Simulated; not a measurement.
Initial-state core-level shifts of the mendelevium ion Md2+ when its valence configuration changes from [Rn] 5f13. Method: scalar-relativistic Kohn-Sham, r2SCAN, spin-polarised, spherical densities, finite nucleus; open shells are filled with parallel spins first (spin-orbit coupling, left out, can overturn this in heavy ions); meta-GGA in the generalised Kohn-Sham scheme; Fermi nuclear charge, rms radius 5.89 fm (estimated from 0.836 A^(1/3) + 0.57 fm); computed with a radial shooting solver on a logarithmic mesh with Libxc functionals. Shifts are changes of the shell-averaged eigenvalues in eV (positive: less bound); the change of the density at the nucleus, which sets a Mossbauer isomer shift, is in e/bohr^3, on a base of 1.495e+07.

| valence | 2p | 3s | 4s | 5p | density at nucleus |
|---|---|---|---|---|---|
| 5f12 6d1 | -5.987 | -6.315 | -6.300 | -6.066 | +180 |
| 5f12 7p1 | -9.428 | -9.718 | -9.702 | -9.491 | +200 |
| 5f12 7s1 | -7.695 | -7.993 | -7.975 | -7.758 | +694 |
| 5f10 7s1 7p2 | -28.011 | -29.056 | -28.905 | -27.843 | +1309 |
| 5f9 6d1 7s1 7p2 | -34.977 | -36.521 | -36.268 | -34.584 | +1612 |
| 5f11 7p2 | -19.289 | -19.928 | -19.863 | -19.302 | +435 |
| 5f12.5 7p0.5 | -4.665 | -4.803 | -4.798 | -4.709 | +97 |
| 5f8 6d2 7s1 7p2 | -42.084 | -44.178 | -43.794 | -41.362 | +1922 |
| 5f9 6d1 7p3 | -36.557 | -38.100 | -37.847 | -36.158 | +939 |

Cost: 10 timed runs behind this took 0.4 to 0.42 s of wall time each (median 0.41 s), on one thread (processor not recorded).
